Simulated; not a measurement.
Program: an electronic-structure code. Geometries: PBE0-D4/def2-TZVP. ΔE: electronic, gas phase. CCSD(T)/CBS is the MP2 limit (def2-TZVPP, def2-QZVPP) plus CCSD(T) − MP2 in def2-TZVPP, frozen cores. This one scheme is used for every species. Functionals use def2-TZVPP. B3LYP here is the variant with VWN-RPA as its local correlation; programs differ in this. For Ge outer-core shells are correlated without core-valence functions, which leaves a few kJ/mol of doubt a bond. Scalar relativity is left out up to krypton. One conformer a species, not always the lowest.

Reaction (redistribution): `C[SiH2]O[SiH3]` + `O[SiH2][S][GeH3]` → `O[SiH2]S[SiH3]` + `C[SiH2][O][GeH3]`

`C[SiH2]O[SiH3]`:

Z-matrix (Å, degrees):
```
C
Si 1 1.856
H 1 1.092 2 110.9
H 1 1.093 2 110.3 3 -119.8
H 1 1.092 2 110.9 3 120.4
O 2 1.640 1 109.0 3 -60.2
H 2 1.489 1 110.7 3 179.8
H 2 1.489 1 110.7 3 59.8
Si 6 1.632 2 145.8 1 179.9
H 9 1.483 6 108.3 2 -179.8
H 9 1.487 6 110.4 2 -60.0
H 9 1.487 6 110.4 2 60.4
```

`O[SiH2][S][GeH3]`:

Cartesian coordinates in Å:
```
O -0.926 1.894 -1.196
Si -0.926 1.145 0.264
S 1.027 0.653 0.961
Ge 1.098 -1.451 0.236
H -0.425 1.489 -1.906
H -1.715 -0.117 0.216
H -1.522 2.118 1.202
H 2.559 -1.895 0.373
H 0.172 -2.333 1.086
H 0.658 -1.504 -1.238
```

`O[SiH2]S[SiH3]`:

```xyz
10

O     0.114   -0.341    1.933
Si   -0.917    0.561    1.028
S     0.014    1.382   -0.707
Si    0.706   -0.455   -1.564
H     0.928    0.077    2.223
H    -2.003   -0.372    0.661
H    -1.432    1.746    1.759
H     0.901   -0.201   -3.012
H     1.995   -0.876   -0.962
H    -0.305   -1.523   -1.359
```

`C[SiH2][O][GeH3]`:

Z-matrix (Å, degrees):
```
C
Si 1 1.858
H 1 1.092 2 110.8
H 1 1.093 2 110.4 3 -119.9
H 1 1.092 2 110.8 3 120.2
O 2 1.638 1 108.9 3 -60.1
H 2 1.493 1 110.4 3 179.1
H 2 1.493 1 110.4 3 60.6
Ge 6 1.774 2 133.9 1 179.8
H 9 1.533 6 105.6 2 -179.8
H 9 1.538 6 108.6 2 -60.0
H 9 1.538 6 108.6 2 60.5
```

```tsv
level	ΔE (kJ/mol)	difference from CCSD(T)/CBS
PBE-D4	48.3	-6.6
r2SCAN-D4	52.7	-2.2
PBE0-D4	51.9	-3.0
B3LYP-D4	55.7	0.8
ωB97X-V	51.5	-3.4
ωB97M-V	53.9	-1.0
B2PLYP	55.3	0.4
PBE	49.0	-5.9
r2SCAN	52.8	-2.1
PBE0	52.5	-2.4
B3LYP	56.9	2.0
HF/def2-TZVPP	61.5	6.6
MP2/def2-TZVPP	53.5	-1.4
SCS-MP2/def2-TZVPP	53.7	-1.2
CCSD/def2-TZVPP	54.9	0.0
CCSD(T)/def2-TZVPP	53.1	-1.8
HF/def2-QZVPP	62.1	7.2
MP2/def2-QZVPP	54.8	-0.1
SCS-MP2/def2-QZVPP	54.8	-0.1
HF/CBS(def2)	62.2	7.3
MP2/CBS(def2)	55.4	0.5
CCSD/CBS(def2)	56.8	1.9
CCSD(T)/CBS	54.9	0
```

Largest T1 diagnostic among the species: 0.012.

In def2-TZVPP, CCSD(T) changes the Hartree–Fock value by −8.5 kJ/mol (the triples alone add −1.9 kJ/mol) and MP2 changes it by −8.0 kJ/mol. From PBE to PBE0 (25 % exact exchange), in def2-TZVPP and without D4, ΔE moves by +3.5 kJ/mol.

CCSD(T)/CBS has its own doubt, a few kJ/mol and more with outer-core shells, so smaller differences from it don't rank the levels.

Wall times of runs on species here (10 to 12 atoms): PBE-D4/def2-TZVPP single point (4 runs), 1 to 6 s each on 2 to 4 threads; B3LYP-D4/def2-TZVPP single point (4 runs), 1.9 to 11 s each on 2 to 4 threads; wB97X-V/def2-TZVPP single point (4 runs), 3 to 15 s each on 2 to 4 threads; CCSD(T)/def2-QZVPP single point, 23 s on one NVIDIA H100 GPU, with 2 threads; PBE0-D4/def2-TZVP relaxation (4 runs), 22 s to 2.4 min each on 2 to 4 threads; PBE0-D4/def2-TZVP vibrational analysis (2 runs), 2.5 to 6.1 min each on 2 to 4 threads. They ran on AMD EPYC 9R45 or Arm Neoverse V2 (where recorded). Some hosts and some GPUs were shared, so the times are rough. The program was a development build.
